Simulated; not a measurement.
Species: Rn2+. Configuration: [Hg] 6p4.

Method: scalar-relativistic Kohn-Sham, MS2 meta-GGA, spin-unpolarised, spherical densities, finite nucleus; meta-GGA in the generalised Kohn-Sham scheme; Fermi nuclear charge, rms radius 5.6915 fm; computed with a radial shooting solver on a logarithmic mesh with Libxc functionals.

Energy parts (hartree):
part                       energy
total                 -23545.6874
kinetic                26982.7249
electron-nucleus      -58999.6620
Hartree                 8888.5814
exchange-correlation    -417.3317

Orbitals (lengths in bohr, moments of r in powers of bohr; <r^-3> diverges for s and p1/2):
| orbital | occ. | eigenvalue (hartree) | <1/r> | <r^-3> |
|---|---|---|---|---|
| 1s | 2 | -3624.767 | 109.3 | - |
| 2s | 2 | -661.1185 | 25.72 | - |
| 2p | 6 | -560.6398 | 22.18 | 35840 |
| 3s | 2 | -162.9001 | 9.522 | - |
| 3p | 6 | -134.4144 | 8.507 | 8466 |
| 3d | 10 | -107.1086 | 7.946 | 994.1 |
| 4s | 2 | -39.53029 | 4.120 | - |
| 4p | 6 | -30.18410 | 3.681 | 2137 |
| 4d | 10 | -19.89371 | 3.318 | 225.3 |
| 4f | 14 | -8.71213 | 2.950 | 47.95 |
| 5s | 2 | -8.16720 | 1.781 | - |
| 5p | 6 | -5.45955 | 1.539 | 439.0 |
| 5d | 10 | -2.43878 | 1.224 | 34.47 |
| 6s | 2 | -1.48730 | 0.7105 | - |
| 6p | 4 | -0.92016 | 0.5648 | 57.64 |

The highest occupied level is 6p at -25.039 eV. The density falls to 0.001 e/bohr^3 at r = 4.00 bohr. Summed over all electrons, <r^2> = 55.93 bohr^2, which gives a Langevin (diamagnetic) susceptibility term of -44.3 x 10^-6 cm^3/mol. The electron density at the nucleus is 4.092e+06 e/bohr^3 (large components only). For comparison, the ionisation energy in NIST's Atomic Spectra Database is 29 eV (semi-empirical). In exact Kohn-Sham theory the highest level is minus the ionisation energy, but local and semilocal functionals leave it too shallow, through self-interaction and a potential that decays too fast; potentials with the right tail come closer.

Beside tabulated values, note that spin-unpolarised runs miss the spin-polarisation part of the exchange energy of open shells, and scalar-relativistic runs lack spin-orbit coupling.

Run time: the run behind this took 0.17 s of wall time on one thread (processor not recorded).
